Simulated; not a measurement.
Species: the francium ion Fr44+. Configuration: [Kr] 4d7.

All-electron calculation, scalar-relativistic Kohn-Sham, BLYP, spin-polarised, spherical densities, finite nucleus; open shells are filled with parallel spins first (spin-orbit coupling, left out, can overturn this in heavy ions); Fermi nuclear charge, rms radius 5.6951 fm. Program: a radial shooting solver on a logarithmic mesh with Libxc functionals.

Energy parts (hartree):
part                       energy
total                 -22990.3149
kinetic                26631.7519
electron-nucleus      -54381.5388
Hartree                 5105.3038
exchange-correlation    -345.8318

Orbitals (lengths in bohr, moments of r in powers of bohr; r(max) is where P^2 peaks; r(90%) holds 90 % of the orbital's charge):
orbital  occ.  eigenvalue (hartree)  <1/r>  r(90%)      <r>    r(max)
1s up       1             -3798.185  111.3  0.0273  0.01480  0.008955
1s down     1             -3798.182  111.3  0.0273  0.01480  0.008955
2s up       1             -756.2238  26.21  0.0970  0.06222   0.05254
2s down     1             -756.0770  26.21  0.0969  0.06221   0.05253
2p up       3             -651.1415  22.51  0.0934  0.05718   0.04426
2p down     3             -651.0174  22.51  0.0934  0.05717   0.04426
3s up       1             -241.5652  9.781   0.233   0.1593    0.1478
3s down     1             -241.4926  9.782   0.233   0.1593    0.1478
3p up       3             -211.8100  8.729   0.242   0.1618    0.1490
3p down     3             -211.7295  8.730   0.241   0.1618    0.1490
3d up       5             -184.2197  8.142   0.226   0.1465    0.1214
3d down     5             -184.0976  8.142   0.226   0.1465    0.1215
4s up       1             -106.4708  4.606   0.461   0.3256    0.3182
4s down     1             -106.1328  4.605   0.462   0.3257    0.3181
4p up       3             -95.73477  4.194   0.486   0.3402    0.3326
4p down     3             -95.40279  4.191   0.486   0.3404    0.3326
4d up       5             -84.87161  3.904   0.495   0.3398    0.3280
4d down     2             -84.53848  3.902   0.495   0.3401    0.3280

The highest occupied level is 4d down at -2300.4 eV. The spin density at the nucleus is -57.51 e/bohr^3 (1s -6.65, 2s -59.70, 3s -1.44, 4s 10.28). The density falls to 0.001 e/bohr^3 at r = 0.95 bohr. Summed over all electrons, <r^2> = 2.474 bohr^2, which gives a Langevin (diamagnetic) susceptibility term of -1.96 x 10^-6 cm^3/mol. Spin moment in Bohr magnetons: 3. The electron density at the nucleus is 4.46e+06 e/bohr^3 (large components only).

The calculation behind this took 0.2 s on one thread (processor not recorded).
